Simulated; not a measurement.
Results of a calculation; reference values are marked as such.
Mg IV, 9 electrons, occupied as [He] 2s2 2p5. Code: a radial shooting solver on a logarithmic mesh with Libxc functionals. Model: non-relativistic Kohn-Sham, r2SCAN, spin-polarised, spherical densities, point nucleus; open shells are filled with parallel spins first; meta-GGA in the generalised Kohn-Sham scheme.

Local quantities along the radius. ELF = 1/(1 + alpha^2) is the electron localisation function; alpha = (tau - tau_W)/tau_unif compares the Pauli kinetic energy density with that of the uniform gas (summed over spins); 4 pi r^2 rho is in e/bohr; -r V(r) is the screened charge that the Kohn-Sham potential of spin up presents (atomic units); s = |grad rho|/(2 (3 pi^2)^(1/3) rho^(4/3)) is the reduced gradient.

| r (bohr) | ELF | alpha | 4 pi r^2 rho | -r V(r) | s |
|---|---|---|---|---|---|
| 0.006908 | 1.000 | 0.007078 | 0.5574 | 11.85 | 0.3971 |
| 0.008437 | 1.000 | 0.007437 | 0.8017 | 11.81 | 0.4019 |
| 0.01031 | 1.000 | 0.007901 | 1.144 | 11.76 | 0.4078 |
| 0.01269 | 1.000 | 0.008537 | 1.637 | 11.69 | 0.4154 |
| 0.0155 | 1.000 | 0.009355 | 2.284 | 11.62 | 0.4246 |
| 0.01893 | 1.000 | 0.01047 | 3.138 | 11.52 | 0.4360 |
| 0.02312 | 1.000 | 0.01201 | 4.236 | 11.41 | 0.4503 |
| 0.02824 | 1.000 | 0.01422 | 5.592 | 11.27 | 0.4683 |
| 0.03477 | 1.000 | 0.01765 | 7.255 | 11.10 | 0.4921 |
| 0.04246 | 0.999 | 0.02280 | 9.014 | 10.90 | 0.5214 |
| 0.05186 | 0.999 | 0.03120 | 10.76 | 10.67 | 0.5591 |
| 0.06335 | 0.998 | 0.04579 | 12.25 | 10.39 | 0.6076 |
| 0.07737 | 0.995 | 0.07302 | 13.18 | 10.09 | 0.6704 |
| 0.09526 | 0.983 | 0.1313 | 13.24 | 9.730 | 0.7538 |
| 0.1164 | 0.939 | 0.2559 | 12.32 | 9.355 | 0.8506 |
| 0.1421 | 0.774 | 0.5408 | 10.64 | 8.871 | 0.9465 |
| 0.1736 | 0.432 | 1.147 | 8.756 | 8.185 | 0.9794 |
| 0.2137 | 0.200 | 1.998 | 7.369 | 7.708 | 0.8235 |
| 0.261 | 0.193 | 2.045 | 7.180 | 7.235 | 0.5177 |
| 0.3188 | 0.373 | 1.296 | 8.116 | 6.683 | 0.3237 |
| 0.3894 | 0.650 | 0.7345 | 9.513 | 6.173 | 0.3224 |
| 0.4756 | 0.806 | 0.4908 | 10.33 | 5.581 | 0.4181 |
| 0.5856 | 0.861 | 0.4019 | 9.755 | 5.035 | 0.5645 |
| 0.7153 | 0.863 | 0.3983 | 7.795 | 4.588 | 0.7579 |
| 0.8736 | 0.822 | 0.4654 | 5.150 | 4.236 | 1.045 |
| 1.067 | 0.706 | 0.6446 | 2.737 | 3.949 | 1.514 |
| 1.303 | 0.463 | 1.077 | 1.128 | 3.494 | 2.359 |
| 1.605 | 0.158 | 2.311 | 0.3262 | 3.143 | 4.122 |
| 1.96 | 0.026 | 6.178 | 0.06882 | 3.125 | 7.895 |
| 2.394 | 0.002 | 21.71 | 0.009516 | 3.100 | 17.34 |

On this mesh the ELF has minima near r = 0.24 bohr, which separate the shells, and maxima near 0.64 (0.87).

The run behind this took 0.1 s (wall time) on one thread of Arm Neoverse N1. The host was shared with other jobs.
